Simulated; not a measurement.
Harmonic frequencies (cm⁻¹) at PBE0-D4/def2-TZVP from the program: 53, 69, 183, 294, 317, 423, 460, 538, 542, 656, 661, 728, 766, 835, 875, 1564, 1935, 2111, 2116, 3598, 3693.

Each molecule was computed in one conformer, which needn't be the lowest.

Q: Which molecule is it?
A. `C1=CNC1`
B. `[OH][Al]([F])[CH2]Cl`
C. `NBC(F)F`
D. `[NH2][AlH][GeH2][F]`

A: D.

Wall times of runs on species here: PBE0-D4/def2-TZVP vibrational analysis (4 runs), 69 s to 2.7 min each. They ran on 2 to 4 threads of various Arm Neoverse processors (where recorded). Some shared hosts; development build.
